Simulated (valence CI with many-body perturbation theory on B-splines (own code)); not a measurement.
## Run record, Cf XCIII

Calculated by relativistic CI+MBPT: four valence electrons over a frozen Dirac-Fock core [He], a basis of 11 s, 11 p, 10 d, 8 f, 5 g, 2 h functions for each j, with the one-electron correlation potential Σ1 (screened to all orders), the two-electron term Σ2, the three-electron term Σ3, Breit, model QED; selected single and double excitations, second order for the rest, scaled by the run's own slope (own B-spline code, finite nucleus).

Command, and the settings that its task file holds:

```sh
python run_cv.py task.json out
```

```
atom Cf  Z=98  mass_number=251  rms_radius_fm=5.8435
core [He]
valence 2s2 2p2
avg = 1
basis = M
breit = 1
cap = 32000
capref = 2000
cscale = 1
de = 0.0
dress = 0
eps = 2e-08
extrap = 1
h = 0.27
hh = 1
l2 = 3
lcore = 6
maxit = 60
n2 = 5
natural = 1
nlev = 150
nno = [5, 5, 5, 4, 2, 1]
nroot = 36
nsp = [6, 6, 5, 4, 3, 1]
pt2 = 1
qed = 1
rpa = 1
s1 = 1
s2 = 1
s3 = 1
screen = 1
tol = 2e-05
whole = 1
```

Question: Roughly how long does this run take on one core of Arm Neoverse V1, and how much memory?

Answer: 94 s on 1 thread of Arm Neoverse V1, with other jobs on the host, peak memory 0.81 GiB.

Log. The first blocks belong to the next ion, which gives the ionisation energy. Fields: 2J, parity (1 odd), roots, reference size, generating configurations, candidates as configurations/state functions, variational space P, stored matrix elements, Davidson steps; e2 is the range of second-order energies in hartree. The first line gives the box (bohr), its intervals, the orbitals and the steps of their self-consistent field. Window is the range of levels sought, series limit the energy at which the first omitted orbital would enter, core excitation an estimate of the first excitation out of the core, left out the lowest levels not solved, and shifts from estimates the range by which levels moved from their first estimate, all in cm⁻¹.

```
rmax 1.6 intervals 54 orbitals 83 references ['2s2 2p2', '2s 2p3', '2p4'] scf 2 t 0.5
2J=1 par=1 roots 2 ref 40 generators 2 cand 3202/4609 P 1818/2799 nnz 1.6e+06 it 4
2J=1 par=1 roots 2 ref 40 generators 2 cand 1416/1850 P 2077/3195 nnz 2.1e+06 it 4
   second order: generators 2 cand 1157/1454 e2 -0.00000 -0.00000
reference levels 1252, estimated 753, window 237308008 1/cm; series limit 273058732, core excitation 899115883
2J=0 par=0 roots 15 ref 58 generators 14 cand 24483/40105 P 4431/6400 nnz 2.4e+06 it 5
2J=0 par=0 roots 15 ref 58 generators 16 cand 23637/38998 P 15940/25697 nnz 2.7e+07 it 7
   second order: generators 24 cand 19043/31269 e2 -0.00004 -0.00000
2J=2 par=0 roots 25 ref 134 generators 18 cand 38342/136246 P 2578/7239 nnz 4.4e+06 it 4
2J=2 par=0 roots 25 ref 134 generators 21 cand 40298/147464 P 9572/31999 nnz 4.8e+07 it 7
   second order: generators 30 cand 37080/139719 e2 -0.00242 -0.00061
2J=4 par=0 roots 27 ref 159 generators 19 cand 43133/214639 P 2409/7276 nnz 4.7e+06 it 5
2J=4 par=0 roots 27 ref 159 generators 20 cand 43898/227710 P 8195/32000 nnz 5.1e+07 it 8
   second order: generators 31 cand 43473/250658 e2 -0.00448 -0.00132
2J=4 par=1 roots 25 ref 152 generators 19 cand 43107/214437 P 2358/7262 nnz 4.8e+06 it 5
2J=4 par=1 roots 25 ref 152 generators 21 cand 45250/239280 P 8059/31997 nnz 5.1e+07 it 8
   second order: generators 31 cand 43540/250451 e2 -0.00453 -0.00118
2J=2 par=1 roots 26 ref 133 generators 20 cand 38425/136420 P 2702/7239 nnz 4.3e+06 it 5
2J=2 par=1 roots 26 ref 133 generators 22 cand 40351/147641 P 9947/31998 nnz 4.7e+07 it 8
   second order: generators 31 cand 36888/139899 e2 -0.00261 -0.00063
2J=6 par=1 roots 14 ref 125 generators 12 cand 36904/214950 P 2448/7217 nnz 4.5e+06 it 5
2J=6 par=1 roots 14 ref 125 generators 14 cand 39106/248748 P 7883/31999 nnz 5.3e+07 it 7
   second order: generators 21 cand 36447/256132 e2 -0.00264 -0.00123
2J=0 par=1 roots 11 ref 52 generators 10 cand 20820/32372 P 4299/6398 nnz 2.4e+06 it 5
2J=0 par=1 roots 11 ref 52 generators 12 cand 21300/32914 P 13734/21876 nnz 2.1e+07 it 7
   second order: generators 19 cand 15220/22753 e2 -0.00002 -0.00001
2J=6 par=0 roots 15 ref 128 generators 10 cand 35433/209531 P 2338/7231 nnz 4.6e+06 it 7
2J=6 par=0 roots 15 ref 128 generators 11 cand 36313/225160 P 7359/31999 nnz 5.5e+07 it 8
   second order: generators 18 cand 36921/256065 e2 -0.00262 -0.00132
2J=8 par=1 roots 5 ref 84 generators 5 cand 20700/126032 P 2199/6584 nnz 3.4e+06 it 4
2J=8 par=1 roots 5 ref 84 generators 6 cand 21674/144623 P 7243/31995 nnz 6.4e+07 it 5
   second order: generators 10 cand 19461/143606 e2 -0.00045 -0.00020
2J=8 par=0 roots 6 ref 83 generators 4 cand 19972/125687 P 2200/6395 nnz 3.4e+06 it 5
2J=8 par=0 roots 6 ref 83 generators 4 cand 19370/123714 P 7041/31994 nnz 6.6e+07 it 5
   second order: generators 8 cand 18991/143071 e2 -0.00061 -0.00021
2J=10 par=0 roots 2 ref 44 generators 2 cand 11675/68317 P 2070/6400 nnz 3.7e+06 it 5
2J=10 par=0 roots 2 ref 44 generators 4 cand 13391/89686 P 5095/22458 nnz 4.6e+07 it 5
   second order: generators 4 cand 10366/73628 e2 -0.00008 -0.00003
2J=10 par=1 roots 1 ref 47 generators 1 cand 4828/26757 P 1589/6400 nnz 5.7e+06 it 5
2J=10 par=1 roots 1 ref 47 generators 1 cand 4190/22904 P 2080/9679 nnz 1.7e+07 it 4
   second order: generators 2 cand 7743/50538 e2 -0.00002 -0.00002
left out: unestimated 260045278, estimated 254587260, shifts from estimates -59 to 135
operators 0.2
```

The Davidson iterations converged.

The last digits are not significant, and no measured levels were compared; by estimate large intervals hold to a few tenths of a per cent, small ones and those within an open d or f shell to about a per cent. Among the levels kept, up to 990 cm⁻¹ of a level comes from second order outside the variational space, and about a tenth of that is noise between levels of different J, which matters for small intervals.

| Quantity | Value |
| --- | --- |
| Valence energy | -5511.052 hartree |
| Ionisation energy | 36468 eV (NIST: 36500 ± 400 eV (theoretical)) |
| Reference configurations for the orbitals | 2s2 2p2, 2s 2p3, 2p4 |
| Radial orbitals | 83 |
| Box radius | 1.606 bohr |
| Largest variational space | 32000 |
| Lowest levels | (2s^2 2p1/2^2) J=0 0.00, (2s^2 2p1/2 2p3/2) J=1 44194, (2s^2 2p1/2 2p3/2) J=2 44314, (2s 2p1/2^2 2p3/2) J=2 48166, (2s 2p1/2^2 2p3/2) J=1 49232, (2s^2 2p3/2^2) J=2 89030, (2s^2 2p3/2^2) J=0 89810, (2s 2p1/2 2p3/2^2) J=2 [a] 92100, (2s 2p1/2 2p3/2^2) J=3 92462, (2s 2p1/2 2p3/2^2) J=0 93378, (2s 2p1/2 2p3/2^2) J=1 [a] 93640, (2s 2p1/2 2p3/2^2) J=2 [b] 93660, (2s 2p1/2 2p3/2^2) J=1 [b] 93722, (2p1/2^2 2p3/2^2) J=2 97859 × 10³ cm⁻¹ |

Levels are named by their leading jj configuration (3d3/2^4 stands for four electrons in 3d with j = 3/2), which in mixed levels can hold well under half, so a name can repeat and another be missing. Letters in brackets count levels of one name in rising energy.
